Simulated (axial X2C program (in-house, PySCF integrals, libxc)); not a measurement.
**Spin–orbit effects down a group: molecules with At (ions), CCSD(T)**

Calculated with an in-house relativistic program for diatomic molecules, spin-free (one-electron X2C) or two-component (2c: spin–orbit coupling with atomic mean-field Coulomb and Gaunt terms, which also bring small scalar terms), in Dyall basis sets with cores contracted in-house; open shells are unrestricted.

Basis sets: At dyall-cv3z, Be dyall-cv3z, Ca dyall-cv3z, Mg dyall-cv3z. Frozen shells (counts by l): BeAt⁺ At 5s4p3d1f, Be 1s, 8 electrons correlated; MgAt⁺ At 5s4p3d1f, Mg 2s1p, 8 electrons correlated; CaAt⁺ At 5s4p3d1f, Ca 3s2p, 8 electrons correlated. Coupled cluster in natural virtuals with an MP2 remainder. Where the outer core of a metal is frozen, bonds come out longer and ionisation energies lower.

```json
{"molecule": "BeAt⁺", "spin-free state": "M_S = 0, Λ = 0", "Re (Å)": "2.168", "ωe (cm⁻¹)": "685.5", "De (eV)": "3.35", "2c state": "Ω = 0", "Re 2c (Å)": "2.213", "ωe 2c (cm⁻¹)": "596.4", "De 2c (eV)": "2.47"}
{"molecule": "MgAt⁺", "spin-free state": "M_S = 0, Λ = 0", "Re (Å)": "2.557", "ωe (cm⁻¹)": "348.5", "De (eV)": "2.19", "2c state": "Ω = 0", "Re 2c (Å)": "2.615", "ωe 2c (cm⁻¹)": "299.4", "De 2c (eV)": "1.63"}
{"molecule": "CaAt⁺", "spin-free state": "M_S = 0, Λ = 0", "Re (Å)": "2.844", "ωe (cm⁻¹)": "258.5", "De (eV)": "2.75", "2c state": "Ω = 0", "Re 2c (Å)": "2.868", "ωe 2c (cm⁻¹)": "244.8", "De 2c (eV)": "2.03"}
```

Fragments in 2c: At+ + Be, At + Mg+, At + Ca+. Each entry is the lowest single determinant of a limited PBE0 search at one distance. De goes to single-determinant-based atoms at the same level (for ions the charge split of lowest energy) and is withheld (n/a) where an atom does not fit its ground term or J level. Main or longest-lived isotopes.

Timing: 6 timed runs behind this (inputs of 2 atoms) needed 13 to 20 s of wall time each (median 16 s), on one thread of Arm Neoverse V1 or Arm Neoverse V2. The hosts were shared with other jobs, which can slow a run.
